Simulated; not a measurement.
Program: an electronic-structure code. Geometries: PBE0-D4/def2-TZVP. ΔE: electronic, gas phase. CBS: MP2 limit from def2 TZ/QZ plus the TZ coupled-cluster correction, frozen cores. This one scheme is used for every species. Elements past krypton have def2 core potentials. For Sb outer-core shells are correlated without core-valence functions, which leaves a few kJ/mol of doubt a bond. One conformer a species, not always the lowest.

Reaction (silylene formation by 1,1-elimination): `SC[SiH2][SbH2]` → `S[CH2][SbH2]` + `[SiH2]`

| species | MP2/def2-TZVPP energy (Eh) |
| --- | --- |
| `SC[SiH2][SbH2]` | -968.53824 |
| `S[CH2][SbH2]` | -678.28509 |
| `[SiH2]` | -290.13578 |

Q: Work out ΔE.

A: ΔE = (-678.28509) + (-290.13578) − (-968.53824) = 0.11737 Eh = +308.2 kJ/mol. CCSD(T)/CBS gives +297.2 kJ/mol.

Largest T1 diagnostic among the species: 0.014.

From PBE to PBE0 (25 % exact exchange), in def2-TZVPP and without D4, ΔE moves by +9.2 kJ/mol. In def2-TZVPP, CCSD(T) changes the Hartree–Fock value by +15.2 kJ/mol (the triples alone add +5.0 kJ/mol) and MP2 changes it by +35.6 kJ/mol. The D4 term adds +13.8 kJ/mol with B3LYP and +7.9 kJ/mol with PBE0; it sums over pairs of atoms, weighted by their polarisabilities, and B3LYP, whose exchange is more repulsive, gets the larger term.

B3LYP here is the variant with VWN-RPA as its local correlation; programs differ in this.

Wall-clock times of runs on species here (3 to 11 atoms): PBE0-D4/def2-TZVPP single point (3 runs), 0.25 to 4.1 s each; CCSD(T)/def2-TZVPP single point (3 runs), 0.35 s to 4.2 min each. They ran on 2 to 4 threads of Arm Neoverse V1 (where recorded). Some hosts were shared, so the times are rough. The program was a development build.
